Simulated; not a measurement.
Ideal-gas functions of CH₂BNSe (`B1N=C[Se]1`) at 500 K and 1 bar, from a frequency run at PBE0-D4/def2-TZVP.

Molar mass 117.81 g/mol, point group C1 (symmetry number 1), electronic degeneracy 1, moments of inertia 28.616, 123.422, 148.616 u Å². Harmonic wavenumbers (cm⁻¹, unscaled): 286, 455, 492, 681, 806, 904, 955, 1065, 1250, 1543, 2696, 3096.

Use S(trans) = R[1.5 ln M + 2.5 ln T − 1.1517]; rotational temperatures θ = 24.2544 K / I; S(rot) = R[ln(√π/σ · √(T³/θAθBθC)) + 1.5]; for each mode x = 1.438777 ν̃/T, S = R[x/(eˣ − 1) − ln(1 − e⁻ˣ)] and H = RT x/(eˣ − 1); 1 cm⁻¹ = 0.0119627 kJ/mol; R = 8.31446 J/(mol·K).

**Question.** By hand: the entropy, in J/(mol·K).

**Answer.** Translation 179.1. Rotation: θ = 0.8476, 0.1965, 0.1632 K, giving 109.7. Vibration, mode by mode: 10.17, 6.64, 6.09, 3.94, 2.96, 2.37, 2.11, 1.64, 1.07, 0.54, 0.03, 0.01, in all 37.6. Electronic 0.0. Sum 326.4 J/(mol·K).

**Question.** By hand: H − E and G − E in kJ/mol, counted from the electronic energy.

**Answer.** Zero-point energy ½ × 14229 × 0.0119627 = 85.1; thermal vibration 11.9; translation, rotation and pV give 4 RT = 16.6. H − E = 113.6 kJ/mol, and G − E = 113.6 − 500 × 326.4/1000 = -49.6 kJ/mol.

Vibration gives 12 % of the entropy. The sum counts one conformer and one mirror image; others add a mixing term.

Wall times of runs on this molecule (6 atoms): PBE0-D4/def2-TZVP relaxation, 17 s; PBE0-D4/def2-TZVP vibrational analysis, 52 s. They ran on 2 threads of Intel Xeon 6975P-C. The hosts were shared, and the program was a development build.
